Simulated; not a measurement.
`FC[O][GaH][F]` and `FBOCF` differ in one element.

PBE0-D4/def2-TZVP geometries, multiplicity 1. Each molecule was computed in one conformer, which needn't be the lowest. `FC[O][GaH][F]` holds a close contact that its SMILES doesn't draw: Ga···F 2.19 Å.

Scalar relativity is left out up to krypton.

| property | `FC[O][GaH][F]` |
| --- | --- |
| LUMO energy (ωB97M-V/def2-TZVPP) / eV | 1.12 |
| HOMO–LUMO gap (B3LYP/def2-TZVPP) / eV | 7.29 |
| size of the dipole moment (PBE/def2-TZVPP) / D | 2.16 |
| HOMO energy (PBE0/def2-TZVPP) / eV | -8.41 |
| HOMO–LUMO gap (ωB97M-V/def2-TZVPP) / eV | 11.95 |
| LUMO energy (PBE0/def2-TZVPP) / eV | -0.56 |

Problem. Give the same properties after the change, and the shifts. (Estimate.)

Solution. The calculation gave: 
| property | `FBOCF` | shift |
| --- | --- | --- |
| LUMO energy (ωB97M-V/def2-TZVPP) / eV | 1.81 | 0.69 |
| HOMO–LUMO gap (B3LYP/def2-TZVPP) / eV | 9.12 | 1.83 |
| size of the dipole moment (PBE/def2-TZVPP) / D | 2.03 | -0.13 |
| HOMO energy (PBE0/def2-TZVPP) / eV | -9.67 | -1.26 |
| HOMO–LUMO gap (ωB97M-V/def2-TZVPP) / eV | 13.91 | 1.96 |
| LUMO energy (PBE0/def2-TZVPP) / eV | -0.05 | 0.51 |

With PBE0 the HOMO falls by 1.26 eV and the LUMO rises by 0.51 eV, so the gap widens by about 1.77 eV. PBE moves the HOMO by -1.22 eV and ωB97M-V by -1.27 eV. Dipoles are sizes alone; their direction can turn.

Positive LUMOs are unbound, so they and the gaps depend on the basis.

B3LYP here is the variant with VWN-RPA as its local correlation; programs differ in this.

Wall-clock times of runs on species here (8 atoms): PBE0-D4/def2-TZVPP single point (2 runs), 1.6 to 4.8 s each; B97M-V/def2-TZVPP single point (2 runs), 3.7 to 17 s each; wB97M-V/def2-TZVPP single point (2 runs), 5.5 to 18 s each; PBE0-D4/def2-TZVP relaxation (2 runs), 35 to 43 s each; PBE0-D4/def2-TZVP vibrational analysis (2 runs), 66 s to 2.9 min each. They ran on 2 to 4 threads of Arm Neoverse N1 or Intel Xeon 6975P-C. The hosts were shared, so the times are rough. The program was a development build.
